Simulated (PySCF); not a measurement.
Work out the structure from these simulated measurements.

Formula: C4H6F2O2.

- Rotational structure: rotational constants A, B, C: 3.467, 1.881, 1.634 GHz [PBE0-D3(BJ)/def2-SVP]
- Triplet: lowest triplet excitation (Tamm–Dancoff): 7.39 eV [TDA PBE0/def2-SVPD]
- Valence photoelectron: vertical ionisation energy: 10.29 eV [ΔSCF PBE0/def2-SVPD]
- Polarisability: 55.6 au [PBE0/def2-SVPD]
- UV, first state: lowest singlet excitation: 7.55 eV (164 nm, f = 0.000) [TDDFT PBE0/def2-SVPD]
- Couplings: largest of the computed one-bond spin–spin couplings (means over like bonds): 19F–13C -303.8 (×2), 13C–1H +167.6 (×2), 13C–1H +151.1 (×4), 13C–13C +50.7 (×2), 17O–13C +28.1 (×2), 17O–13C +24.2 (×2) Hz [B3LYP/pcJ-1, spin–dipole term left out for some pairs]
- Dipole: 2.42 D [PBE0/def2-SVPD]
- 1H NMR: chemical shifts (computed TMS as zero) by class: 4.67 (2 H), 3.74 (4 H) ppm [GIAO CAM-B3LYP/pcSseg-1]
- NMR, other nuclei: isotropic shieldings of nuclei other than C and H, by class: 271 (2 O), 313 (2 F) ppm [GIAO CAM-B3LYP/pcSseg-1]
- 13C NMR: chemical shifts (computed TMS as zero) by class: 115.4 (1 C), 95.3 (1 C), 73.0 (2 C) ppm [GIAO CAM-B3LYP/pcSseg-1]

The electronic properties come from PySCF, for the isolated species, density fitting. Levels stand in brackets. One conformer (not necessarily the lowest) at the PBE0-D3(BJ)/def2-SVP geometry, without solvent, vibrations or thermal averaging. Each NMR value is the plain mean over a class of atoms that symmetry, rotation or inversion makes alike.

Question: Propose a structure and show how it fits.

Answer: Numbering: `[F:1][C:2]1([F:3])[CH2:4][O:5][CH2:6][O:7][CH2:8]1`. Its formula, C4H6F2O2, gives 1 degree of unsaturation: 1 ring and 0 π bonds in the structure found. 4 carbons fall into 3 classes; from least to most shielded: CF2 carbon [C2] (115.4 ppm), sp3 carbon bearing two oxygens [C6] (95.3 ppm), ring sp3 carbon bound to oxygen [C4/C8] (73.0 ppm, 2 C). Hydrogen classes from least to most shielded: 2 H on an sp3 carbon bearing two oxygens, C6 (4.67 ppm, a mean of values up to 0.7 ppm apart in this geometry), 4 H on 2 like atoms (sp3 carbon bound to oxygen), C4/C8 (3.74 ppm, a mean of values up to 0.7 ppm apart in this geometry). The other shieldings belong to: 271 ppm, cyclic ether oxygen [O5/O7]; 313 ppm, fluorine of a CF2 group [F1/F3]. The couplings run between: -303.8 Hz, fluorine of a CF2 group [F1] and CF2 carbon [C2] (with 1 like pair); +167.6 Hz, sp3 carbon bearing two oxygens [C6] and its hydrogen (with 1 like pair); +151.1 Hz, sp3 carbon bound to oxygen [C4] and its hydrogen (with 3 like pairs); +50.7 Hz, CF2 carbon [C2] and sp3 carbon bound to oxygen [C4] (with 1 like pair); +28.1 Hz, cyclic ether oxygen [O5] and sp3 carbon bearing two oxygens [C6] (with 1 like pair); +24.2 Hz, cyclic ether oxygen [O5] and sp3 carbon bound to oxygen [C4] (with 1 like pair). The first electron is taken from the HOMO, whose largest Löwdin shares are 0.29 on a cyclic ether oxygen, 0.28 on a cyclic ether oxygen and 0.11 on the CF2 carbon. The optimised geometry has point group Cs and is an asymmetric top. Structure: `FC1(F)COCOC1` (5,5-difluoro-1,3-dioxane). Computed isomers that give other values at the same levels: `C[C@@]1(OC(F)F)CO1` (rotational constant A: 3.791 GHz; this holds for the one conformer computed); `F[C@@H]1C[C@H](F)OCO1` (rotational constant A: 2.921 GHz; this holds for the one conformer computed); `FC[C@@H]1OC[C@H](F)O1` (smallest rotational constant: 1.378 GHz; this holds for the one conformer computed). The assignments are read from this structure; whether some other isomer fits the data as well wasn't checked.

Wall time of the runs with 14 atoms in the input: CAM-B3LYP/pcSseg-1 NMR shielding, 21 s; B3LYP/pcJ-1 indirect spin-spin coupling, 50 s; PBE0-D3(BJ)/def2-SVP geometry optimisation (4 runs), 47 s to 2.1 min each; TDDFT PBE0/def2-SVPD, 1.7 min. They ran on one thread of Arm Neoverse V2 (where recorded). The times give a sense of scale, and aren't a controlled comparison. Some hosts were shared with other jobs, which can slow a run.
